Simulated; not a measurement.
Input (B3LYP-D3(BJ)/def2-TZVP):

Input:
```yaml
crystal:
  periodic: [false, false, false]
  atoms:
    - {symbol: Sn, position_ang: [0.96584060, 0.01359556, -0.02798354]}
    - {symbol: O, position_ang: [-0.94932821, 0.02250570, -0.01223455]}
basis:
  gaussian:
    orbitals: def2-TZVP
hamiltonian:
  xc: b3lyp
  dispersion: d3bj
magnetization: {spin_polarized: true, initial_magnetization: 2}
relax: {f_tol: 0.002, max_steps: 150}
```

Output:

```
Functional definition: B3LYP
integrals: 0.02 GiB planned
583 factors; their error is unknown
mean field: 0.24 GiB planned
mean field evaluation 1: about -7867.7327 eV, gradient 5.0e1 eV
mean field evaluation 2: about -7689.3992 eV, gradient 1.4e2 eV
mean field evaluation 4: about -7877.9896 eV, gradient 8.6e0 eV
mean field evaluation 8: about -7878.2158 eV, gradient 9.3e-2 eV
mean field evaluation 16: about -7878.2871 eV, gradient 4.0e-5 eV
mean field evaluation 32: about -7878.6097 eV, gradient 6.9e-4 eV
mean field evaluation 64: about -7878.5185 eV, gradient 4.3e-1 eV
mean field -7878.60969674 eV, -289.5335660419 hartree, gradient 6.0e-6 eV, S^2 2.006966; 7 other end points of the search recorded, 0 dependent functions left out
the calculation of the forces begins
reference -7878.60987891 eV, -289.5335727362 hartree; 16, 14 occupied and 65, 67 virtual orbitals, 583 factors
relax step   1: F+E_penalty+E_count = -7878.65036424 eV  Δ(F+E_penalty+E_count) = +0.000e0 eV  max|allowed force component| = 3.185e0 eV/Å  Δτ_max = 0.0000 Å  (265 SCF iters, accepted)
these checks for a lower state are left out or cut short: starts, cluster_reference, orbital_swaps, neighbouring_geometries, increment
integrals: 0.02 GiB planned
583 factors; their error is unknown
mean field: 0.24 GiB planned
mean field -7878.80858857 eV, -289.5408751816 hartree, gradient 1.5e-5 eV, S^2 2.007720; 0 other end points of the search recorded, 0 dependent functions left out
the calculation of the forces begins
reference -7878.80877141 eV, -289.5408819010 hartree; 16, 14 occupied and 65, 67 virtual orbitals, 583 factors
relax step   2: F+E_penalty+E_count = -7878.84913766 eV  Δ(F+E_penalty+E_count) = -1.988e-1 eV  max|allowed force component| = 5.859e-1 eV/Å  Δτ_max = 0.0560 Å  (42 SCF iters, accepted)
these checks for a lower state are left out or cut short: starts, cluster_reference, orbital_swaps, neighbouring_geometries, increment
integrals: 0.02 GiB planned
583 factors; their error is unknown
mean field: 0.24 GiB planned
mean field -7878.81870898 eV, -289.5412470999 hartree, gradient 2.4e-5 eV, S^2 2.007997; 0 other end points of the search recorded, 0 dependent functions left out
the calculation of the forces begins
reference -7878.81889207 eV, -289.5412538282 hartree; 16, 14 occupied and 65, 67 virtual orbitals, 583 factors
relax step   3: F+E_penalty+E_count = -7878.85922104 eV  Δ(F+E_penalty+E_count) = -1.008e-2 eV  max|allowed force component| = 5.358e-2 eV/Å  Δτ_max = 0.0161 Å  (56 SCF iters, accepted)
these checks for a lower state are left out or cut short: starts, cluster_reference, orbital_swaps, neighbouring_geometries, increment
integrals: 0.02 GiB planned
583 factors; their error is unknown
mean field: 0.24 GiB planned
mean field evaluation 96: about -7878.8188 eV, gradient 2.3e-5 eV
mean field -7878.81880742 eV, -289.5412507176 hartree, gradient 2.3e-5 eV, S^2 2.008030; 0 other end points of the search recorded, 0 dependent functions left out
the calculation of the forces begins
reference -7878.81899054 eV, -289.5412574470 hartree; 16, 14 occupied and 65, 67 virtual orbitals, 583 factors
relax step   4: F+E_penalty+E_count = -7878.85931533 eV  Δ(F+E_penalty+E_count) = -9.428e-5 eV  max|allowed force component| = 8.798e-4 eV/Å  Δτ_max = 0.0018 Å  (57 SCF iters, accepted)
integrals: 0.02 GiB planned
583 factors; their error is unknown
mean field: 0.24 GiB planned
mean field evaluation 128: about -7878.5627 eV, gradient 2.0e0 eV
mean field -7878.81880742 eV, -289.5412507176 hartree, gradient 2.4e-5 eV, S^2 2.008030; 8 other end points of the search recorded, 0 dependent functions left out
the calculation of the forces begins
reference -7878.81899054 eV, -289.5412574470 hartree; 16, 14 occupied and 65, 67 virtual orbitals, 583 factors
Total energy: -7878.85949844 eV, -289.5427460849 hartree
Atom 0 at     1.039696     0.013252    -0.028591 Å, force    -0.000880     0.000004     0.000007 eV/Å
Atom 1 at    -1.023184     0.022849    -0.011627 Å, force     0.000880    -0.000004    -0.000007 eV/Å
Dipole moment:     0.505090    -0.002350    -0.004154 e Å
```

This is an excited triplet: at this geometry the singlet lies 2.07 eV lower at CCSD(T)/CBS(def2-TZVPPD,def2-QZVPPD).
